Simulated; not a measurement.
All-electron atom: Ag XVIII in [Ar] 3d10 4s2.

Calculated with a radial shooting solver on a logarithmic mesh with Libxc functionals: Dirac Kohn-Sham, PBEsol, spin-unpolarised, spherical densities, finite nucleus; Fermi nuclear charge, rms radius 4.5454 fm.

Energy parts (hartree):
part                        energy
total                  -5203.18087
kinetic                 5449.79738
electron-nucleus      -12112.02280
Hartree                 1591.13313
exchange-correlation    -132.08859

Orbitals (lengths in bohr, moments of r in powers of bohr; <r^-3> diverges for s and p1/2):
orbital  occ.  eigenvalue (hartree)  <r^-3>      <r^4>  <1/r>
1s1/2       2             -946.3673       -  4.456e-06  49.42
2s1/2       2             -153.1450       -  0.0007870  11.40
2p1/2       2             -143.5599       -  0.0005117  11.38
2p3/2       4             -137.1056    3501  0.0005896  10.69
3s1/2       2             -40.61706       -    0.03511  4.027
3p1/2       2             -36.80194       -    0.03423  3.939
3p3/2       4             -35.63208   645.8    0.03811  3.773
3d3/2       4             -28.91036   100.4    0.03255  3.622
3d5/2       6             -28.67045   94.57    0.03365  3.579
4s1/2       2             -16.92835       -     0.6955  1.788

The highest occupied level is 4s1/2 at -460.64 eV. For comparison, the ionisation energy in NIST's Atomic Spectra Database is 469 eV (theoretical). In exact Kohn-Sham theory the highest level is minus the ionisation energy, but local and semilocal functionals leave it too shallow, through self-interaction and a potential that decays too fast; potentials with the right tail come closer. Summed over all electrons, <r^2> = 4.126 bohr^2, which gives a Langevin (diamagnetic) susceptibility term of -3.27 x 10^-6 cm^3/mol. The electron density at the nucleus is 1.458e+05 e/bohr^3.

Run on one thread of a shared host, so times are rough (Arm Neoverse V2): 0.07 s of CPU time, 0.07 s wall, 14 iterations on 2189 mesh points.
